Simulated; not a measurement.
Reactions of `O[SiH2]B(F)F`.

Calculated with an electronic-structure code (gas phase, PBE0-D4/def2-TZVP geometries, no zero-point term in ΔE). CCSD(T)/CBS adds triple-zeta CCSD(T) − MP2 to the extrapolated MP2 energy (def2 sets, frozen cores). This one scheme is used for every species. DFT in def2-TZVPP. Elements past krypton have def2 core potentials. For I, Se outer-core shells are correlated without core-valence functions, which leaves a few kJ/mol of doubt a bond. Scalar relativity is left out up to krypton. Each species was taken in one conformer, which may not be the lowest.

```tsv
reaction	MP2/CBS(def2) (kcal/mol)	B2PLYP (kcal/mol)	CCSD/CBS(def2) (kcal/mol)	CCSD(T)/CBS(def2) (kcal/mol)
`O[SiH2]B(F)F` + `OCO` → `OCO[SiH2]O` + `FBF`	-36.3	-34.5	-34.4	-34.2
`O[SiH2]B(F)F` + `CN[SiH2]Cl` → `CN([SiH2]O)[SiH2]Cl` + `FBF`	-26.3	-22.4	-23.5	-23.9
`O[SiH2]B(F)F` + HI → `FB(F)I` + `O[SiH3]`	-20.5	-17.6	-17.3	-17.6
`O[SiH2]B(F)F` + `C[SeH]` → `C[Se]B(F)F` + `O[SiH3]`	-22.5	-20.0	-20.0	-20.3
`O[SiH2]B(F)F` + `[SiH3]CS` → `O[SiH2]SC[SiH3]` + `FBF`	-25.7	-21.7	-22.4	-22.9
`O[SiH2]B(F)F` + `NBO` → `OBN[SiH2]O` + `FBF`	-23.2	-20.7	-21.4	-21.3
`O[SiH2]B(F)F` + H–F → `O[SiH2]F` + `FBF`	-46.0	-46.3	-45.1	-44.3
`O[SiH2]B(F)F` + `[NH2][ZnH]` → `O[SiH2][NH][ZnH]` + `FBF`	-31.3	-28.7	-29.8	-29.6
```

Largest T1 diagnostic: 0.016, for `[NH2][ZnH]`.

Wall-clock times of runs on species here (2 to 14 atoms): PBE0-D4/def2-TZVPP single point (19 runs), 0.15 to 7.5 s each on 2 to 4 threads, plus one NVIDIA H100 GPU for one of the runs; PBE0-D4/def2-TZVP vibrational analysis (14 runs), 1.2 s to 2.7 min each on 2 to 4 threads. They ran on various AMD EPYC and Arm Neoverse processors (where recorded). Some hosts and some GPUs were shared, and the program was a development build.
